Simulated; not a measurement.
Isoelectronic series with 47 electrons, all held in the configuration [Kr] 4d10 5s1, which need not be the ground one along the series. Method: Dirac Kohn-Sham, PBEsol, spin-unpolarised, spherical densities, finite nucleus; Fermi nuclear charge, rms radius of each element as measured or else 0.836 A^(1/3) + 0.57 fm; computed with a radial shooting solver on a logarithmic mesh with Libxc functionals. Total energies (hartree) and orbital eigenvalues (Ry):

ion    E (hartree)      5s1/2      4d5/2      4d3/2
Ag     -5314.59831   -0.32502   -0.53175   -0.57276
Sn3+   -6174.18104   -2.64247   -4.01430   -4.09259
I6+    -7107.53068   -6.00073   -9.04543   -9.17598
Ba9+    -8115.5829  -10.25952  -15.39236  -15.59323
Pr12+   -9199.6194  -15.37652  -22.97568  -23.26840
Sm15+  -10361.1200  -21.33677  -31.75733  -32.16723
Tb18+  -11601.8955  -28.13778  -41.71599  -42.27253
Er21+  -12923.7774  -35.78383  -52.83879  -53.57590
Lu24+  -14329.0424  -44.28441  -65.11755  -66.07400
W27+   -15820.2175  -53.65297  -78.54704  -79.76678
Ir30+  -17399.9741  -63.90603  -93.12400  -94.65656
Hg33+  -19071.4065  -75.06358  -108.8465  -110.7474
Bi36+  -20838.0316  -87.14911  -125.7137  -128.0447
Rn39+  -22703.4960  -100.1886  -143.7253  -146.5551
Ac42+  -24673.0051  -114.2156  -162.8813  -166.2858
U45+   -26750.3906  -129.2610  -183.1830  -187.2458
Am48+  -28942.6814  -145.3695  -204.6309  -209.4436
Cf51+  -31256.9309  -162.5891  -227.2259  -232.8888

Timing: 18 timed runs behind this took 0.1 to 0.12 s of wall time each (median 0.11 s), on one thread (processor not recorded).
